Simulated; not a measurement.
Computed with PBE-D3(BJ)/def2-SVP. Gas-phase values, no solvent. One relaxed conformer stands for a flexible species; it need not be the lowest.  In the def2 sets, heavy atoms carry core potentials.

Reference species: Zr6O4(OH)4(HCO2)12 (neutral, multiplicity 1).

```
Quantity         Result
-------------  --------
HOMO–LUMO gap   3.95 eV
LUMO           -2.60 eV
HOMO           -6.55 eV
```

After one change: the HOMO–LUMO gap drops by 0.90 eV; the LUMO falls by 0.86 eV; the HOMO goes up by 0.04 eV.

**Question.** Name the change that produced these shifts. The new species is one of these.
A) Zr3Hf3O4(OH)4(HCO2)12, Hf on one face
B) Zr4Hf2O4(OH)4(HCO2)12, Hf opposite
C) Zr5TiO4(OH)4(HCO2)12
D) Hf6O4(OH)4(HCO2)12

**Answer.** C, Zr5TiO4(OH)4(HCO2)12
